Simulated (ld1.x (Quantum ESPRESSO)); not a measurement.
## Logarithmic derivatives: Md (Z = 101), PAW

mendelevium (Md), PAW, made with ld1.x (Quantum ESPRESSO) 7.5 (PBE, fully relativistic). Core [Xe] 4f14 5d10, reference 5f13 6s2 6p6 6d1 7s1 7p0. Waves: 6s (bound): rcut 1.95, rcutus 2.35 bohr; 7s (bound): rcut 1.95, rcutus 2.35 bohr; 6p (bound): rcut 2.10, rcutus 2.70 bohr; 7p (bound, empty): rcut 2.10, rcutus 2.70 bohr; 6d (bound): rcut 2.80, rcutus 3.40 bohr; 6d channel at 0.75 Ry: rcut 2.80, rcutus 3.40 bohr; 5f (bound): rcut 0.75, rcutus 0.90 bohr; 5f channel at 3.55 Ry: rcut 0.75, rcutus 0.90 bohr. Local part: all-electron potential smoothed inside 0.80 bohr (lloc = -1). Core correction: Bessel-smoothed model core, default radius (core density twice the valence density). Augmentation charge: PSQ, inside the norm-conserving radii.

Open shells are filled in proportion to 2j + 1 (rel_dist='average').

The phase is arctan(r·u′/u) with u = r·R(r), unwrapped; energies in Ry, scanned from -7 to 5 Ry. A pole is an energy at which the radial function vanishes at the test radius. The pseudo phase is shifted by a multiple of π to meet the all-electron one at the reference energy, and phase errors are pseudo minus all-electron; the curves can meet again beyond the range given. Levels narrower than the energy grid can be missing from the lists of poles.

Question: For each channel, where are the poles, and over which energies does the pseudopotential scatter like the atom?

Answer:

```json
{"channel": "s", "radius (bohr)": "3.68", "reference energy (Ry)": "-0.32", "poles, all-electron": "0.57", "poles, pseudo": "0.73", "unbroken range about the reference energy with phases within 0.05 rad": "below 0.9", "phase error 1 Ry above the reference energy (rad)": "+0.034"}
{"channel": "p3/2", "radius (bohr)": "3.68", "reference energy (Ry)": "-0.07", "poles, all-electron": "-1.59, 1.97", "poles, pseudo": "-1.59, 1.61, 4.86", "unbroken range about the reference energy with phases within 0.05 rad": "-2.6 to 1.4", "phase error 1 Ry above the reference energy (rad)": "-0.040"}
{"channel": "d3/2", "radius (bohr)": "3.68", "reference energy (Ry)": "-0.07", "poles, all-electron": "0.34, 3.61", "poles, pseudo": "0.34, 3.19", "unbroken range about the reference energy with phases within 0.05 rad": "below 1.6", "phase error 1 Ry above the reference energy (rad)": "-0.000"}
{"channel": "d5/2", "radius (bohr)": "3.68", "reference energy (Ry)": "-0.04", "poles, all-electron": "0.45, 3.79", "poles, pseudo": "-5.42, 0.45, 3.48", "unbroken range about the reference energy with phases within 0.05 rad": "-5.4 to 3.7", "phase error 1 Ry above the reference energy (rad)": "+0.000"}
{"channel": "f7/2", "radius (bohr)": "3.68", "reference energy (Ry)": "-0.33", "poles, all-electron": "-0.32, 2.47", "poles, pseudo": "-0.32, 2.47", "unbroken range about the reference energy with phases within 0.05 rad": "the whole range", "phase error 1 Ry above the reference energy (rad)": "+0.000"}
```

The ghost test of this file was not conclusive.

Phases in the p3/2 channel:

| E (Ry) | all-electron | pseudo |
| --- | --- | --- |
| -7.00 | 1.465 | 1.465 |
| -6.48 | 1.461 | 1.461 |
| -5.96 | 1.456 | 1.456 |
| -5.44 | 1.450 | 1.450 |
| -4.92 | 1.443 | 1.443 |
| -4.40 | 1.435 | 1.435 |
| -3.88 | 1.425 | 1.425 |
| -3.36 | 1.412 | 1.413 |
| -2.84 | 1.394 | 1.401 |
| -2.32 | 1.366 | 1.358 |
| -1.80 | 1.252 | 1.247 |
| -1.28 | -1.778 | -1.780 |
| -0.76 | -1.873 | -1.875 |
| -0.24 | -2.057 | -2.057 |
| 0.28 | -2.904 | -2.922 |
| 0.80 | -4.306 | -4.347 |
| 1.32 | -4.588 | -4.633 |
| 1.84 | -4.694 | -4.771 |
| 2.36 | -4.763 | -4.974 |
| 2.88 | -4.830 | -6.840 |
| 3.40 | -4.934 | -7.654 |
| 3.92 | -5.239 | -7.771 |
| 4.44 | -6.951 | -7.824 |
| 4.96 | -7.586 | -7.860 |

Timing: the calculation behind this took 3.1 s on one thread (processor not recorded).
